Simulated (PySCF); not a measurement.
The aim was a calculation of H4Ge, charge -1, doublet, at the geometry of the source list (a state made from the parent by changing its charge; the spin is typed, not shown lowest) (in this run its highest filled SCF level lies above zero, so its values depend strongly on the basis, on diffuse functions most of all) with HF/def2-SVP, TDA run with PySCF.

PySCF was given this input:
```python
from pyscf import gto, scf, tdscf

mol = gto.Mole()
mol.atom = '''
    Ge   -0.000100    0.000500    0.003800
    H    -0.617300   -0.844500   -1.047400
    H     0.543700   -0.864300    1.078700
    H    -1.023700    0.914700    0.565000
    H     1.097400    0.793700   -0.600100
'''
mol.basis = 'sto-3g'
mol.charge = -1
mol.spin = 1
mol.verbose = 4
mol.build()

mf = scf.UHF(mol)
mf.kernel()
td = mf.TDA()
td.nstates = 5
td.kernel()
td.analyze()
```

The log (banner, timings and long lists left out):

```
PySCF version 2.14.0

[INPUT] verbose = 4
[INPUT] num. atoms = 5
[INPUT] num. electrons = 37
[INPUT] charge = -1
[INPUT] spin (= nelec alpha-beta = 2S) = 1
[INPUT] symmetry False subgroup None
[INPUT] Mole.unit = angstrom
[INPUT] Symbol           X                Y                Z      unit          X                Y                Z       unit  Magmom
[...]
nuclear repulsion = 46.9887458596829
number of shells = 12
number of NR pGTOs = 66
number of NR cGTOs = 22
basis = sto-3g
ecp = {}

******** <class 'pyscf.scf.uhf.UHF'> ********
method = UHF
initial guess = minao
damping factor = 0
level_shift factor = 0
DIIS = <class 'pyscf.scf.diis.CDIIS'>
diis_start_cycle = 1
diis_space = 8
diis_damp = 0
SCF conv_tol = 1e-09
SCF conv_tol_grad = None
SCF max_cycles = 50
direct_scf = True
direct_scf_tol = 1e-13
number electrons alpha = 19  beta = 18
Set gradient conv threshold to 3.16228e-05
init E= -2051.14409023524

cycle= 1 E= -2053.48953504759  delta_E= -2.35  |g|= 0.294  |ddm|= 2.76
cycle= 2 E= -2053.56026641831  delta_E= -0.0707  |g|= 0.032  |ddm|= 0.529
cycle= 3 E= -2053.56154681508  delta_E= -0.00128  |g|= 0.0132  |ddm|= 0.0841
cycle= 4 E= -2053.56196587846  delta_E= -0.000419  |g|= 0.0071  |ddm|= 0.0794
cycle= 5 E= -2053.56227208906  delta_E= -0.000306  |g|= 0.00555  |ddm|= 0.114
cycle= 6 E= -2053.56234524428  delta_E= -7.32e-05  |g|= 0.00566  |ddm|= 0.0311
cycle= 7 E= -2053.56180806272  delta_E= 0.000537  |g|= 0.00452  |ddm|= 0.257
cycle= 8 E= -2053.56151251136  delta_E= 0.000296  |g|= 0.00348  |ddm|= 0.244
cycle= 9 E= -2053.56162700517  delta_E= -0.000114  |g|= 0.00283  |ddm|= 0.101
cycle= 10 E= -2053.56175152031  delta_E= -0.000125  |g|= 0.00214  |ddm|= 0.118
cycle= 11 E= -2053.56189930737  delta_E= -0.000148  |g|= 0.0011  |ddm|= 0.259
cycle= 12 E= -2053.56190106964  delta_E= -1.76e-06  |g|= 0.000568  |ddm|= 0.018
cycle= 13 E= -2053.56190695755  delta_E= -5.89e-06  |g|= 0.000311  |ddm|= 0.0617
cycle= 14 E= -2053.56190715358  delta_E= -1.96e-07  |g|= 6.85e-05  |ddm|= 0.00192
cycle= 15 E= -2053.56190716458  delta_E= -1.1e-08  |g|= 2.74e-05  |ddm|= 0.000535
cycle= 16 E= -2053.56190716969  delta_E= -5.11e-09  |g|= 1.65e-05  |ddm|= 0.0012
cycle= 17 E= -2053.56190717174  delta_E= -2.05e-09  |g|= 1.26e-05  |ddm|= 0.000427
cycle= 18 E= -2053.56190717537  delta_E= -3.63e-09  |g|= 8.24e-06  |ddm|= 0.000712
cycle= 19 E= -2053.56190717771  delta_E= -2.35e-09  |g|= 5.14e-06  |ddm|= 0.000756
[...]
converged SCF energy = -2053.56190717802  <S^2> = 0.76960483  2S+1 = 2.0195097
[...]
nstates = 5
deg_eia_thresh = 1.000e-03
wfnsym = None
conv_tol = 1e-05
eigh lindep = 1e-12
eigh level_shift = 0
eigh max_cycle = 100

Excitation energies (eV)
[ 0.06838071  0.72168918  0.93997269 13.2338978  13.32473714]

** Excitation energies and oscillator strengths **
Excited State   1:      0.06838 eV  18131.46 nm  f=0.0009
      19a ->   20a      0.66661
      19a ->   21a     -0.73314
      18b ->   21b      0.10509
Excited State   2:      0.72169 eV   1717.97 nm  f=0.0000
      19a ->   22a     -0.99819
Excited State   3:      0.93997 eV   1319.02 nm  f=0.0168
      19a ->   20a      0.73037
      19a ->   21a      0.67431
Excited State   4:     13.23390 eV     93.69 nm  f=0.0028
      10a ->   20a      0.17169
      10a ->   21a      0.13801
      17a ->   20a     -0.22476
      17a ->   21a     -0.32775
      18a ->   22a      0.52834
      10b ->   20b     -0.19300
      16b ->   19b      0.52126
      17b ->   20b     -0.41683
Excited State   5:     13.32474 eV     93.05 nm  f=0.0004
      10a ->   22a      0.15031
      17a ->   22a     -0.31294
      18a ->   20a      0.44115
      18a ->   21a      0.46066
      10b ->   19b     -0.16343
      16b ->   20b      0.48994
      16b ->   21b      0.13177
      17b ->   19b     -0.40798

** Transition electric dipole moments (AU) **
state          X           Y           Z        Dip. S.      Osc.
  1         0.5239      0.5004      0.1254      0.5406      0.0009
  2         0.0280     -0.0155      0.0064      0.0011      0.0000
  3         0.5898      0.5874      0.1937      0.7305      0.0168
  4         0.0267     -0.0003     -0.0888      0.0086      0.0028
  5         0.0234     -0.0260      0.0047      0.0012      0.0004

** Transition velocity dipole moments (imaginary part, AU) **
state          X           Y           Z        Dip. S.      Osc.
  1        -0.0634     -0.0616     -0.0179      0.0081      2.1579
  2        -0.0011     -0.0011     -0.0001      0.0000      0.0001
  3        -0.0753     -0.0739     -0.0221      0.0116      0.2242
  4         0.0042     -0.0034     -0.0251      0.0007      0.0009
  5         0.0010     -0.0024     -0.0005      0.0000      0.0000

** Transition magnetic dipole moments (imaginary part, AU) **
state          X           Y           Z
  1         0.0488     -0.0550      0.0171
  2        -0.0179      0.0015      0.0559
  3        -0.0028      0.0037     -0.0024
  4        -0.0001      0.0016     -0.0017
  5        -0.0286     -0.0292     -0.0170
```

### Question
Why isn't this the intended calculation, and what should change?

### Answer
A minimal basis was used for excited states. The run ends without an error and gives excitation energies of 0.07, 0.72, 0.94, 13.23, 13.32 eV, where the correct input gives 0.11, 0.31, 1.61, 4.24, 7.06 eV. The geometry is nearly tetrahedral, and in both runs the UHF solution breaks that symmetry (two H atoms carry more negative charge than the other two); the roots below 1 eV only move the extra electron among nearly degenerate orbitals. Mend: def2-SVP.
```diff
 '''
-mol.basis = 'sto-3g'
+mol.basis = 'def2-svp'
 mol.charge = -1
```
